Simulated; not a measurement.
## Reading a saddle point

A first-order saddle point of CH$_{5}$ClO$_{2}$Si, closed shell, PBE0-D4/def2-TZVP, with one imaginary mode of 809i cm⁻¹:

```xyz
10
angstrom
Si -0.4978 1.3942 0.2217
O 0.4884 -0.1067 0.4989
C 0.3283 -1.3888 -0.1200
O 0.8091 2.0419 -0.3209
H 1.1594 0.6138 0.0247
H -1.1254 1.7413 1.5071
Cl -2.0220 0.8316 -1.0243
H 0.2480 -1.2856 -1.2028
H -0.5793 -1.8430 0.2736
H 1.1914 -1.9988 0.1421
```

Computed with an electronic-structure code (basis: def2-TZVPP and def2-QZVPP); correlated methods freeze the cores. Extrapolation: Hartree–Fock as exp(−7.88 √X), correlation as X^−2.97.

(1) Which contacts change along the imaginary mode, and what lies on either side? (A judgement: the text doesn't fix the answer.)

(2) Which side is lower, and how far does the saddle lie above each? (An estimate is asked for; the value comes from the calculation.)

No T1 diagnostic of these runs exceeds 0.014.

## Answers

(1) By the calculation: The step is CH₅ClO₂Si ([CH3][O][SiH]([OH])[Cl]) → SiHClO ([O][SiH][Cl]) + CH₄O ([CH3][OH]) (still joined by a long Si–O bond), with the molecules in contact on both sides. Shortening one way: O2–H5; lengthening the same way: Si1–O2, O4–H5.
```tsv
pair	one side (Å)	saddle (Å)	other side (Å)
O2–H5	2.90	1.09	0.98
Si1–O2	1.62	1.82	1.89
O4–H5	0.96	1.51	2.26
```

(2) By the calculation: The side with Si1–O2, O4–H5 short is lower by 46.31 kcal/mol; the saddle lies 50.56 kcal/mol above it and 4.24 kcal/mol above the other (CCSD(T) at an estimated basis limit (MP2 extrapolated from triple and quadruple zeta, plus CCSD(T) − MP2 in triple zeta); electronic energies).

Labels in which every atom is bracketed show which atoms are joined, not bond orders.

For scale, one of the runs: CCSD(T)/def2-TZVPP, 247 basis functions, launched by `dft run in.yaml --threads 4 --pin off --events-out ev --progress --plain --max-ram 9574MiB`. Time: 4.7 min of wall clock on 4 CPU threads of an AMD EPYC; the host was shared. Peak host memory: 5.1 GiB.
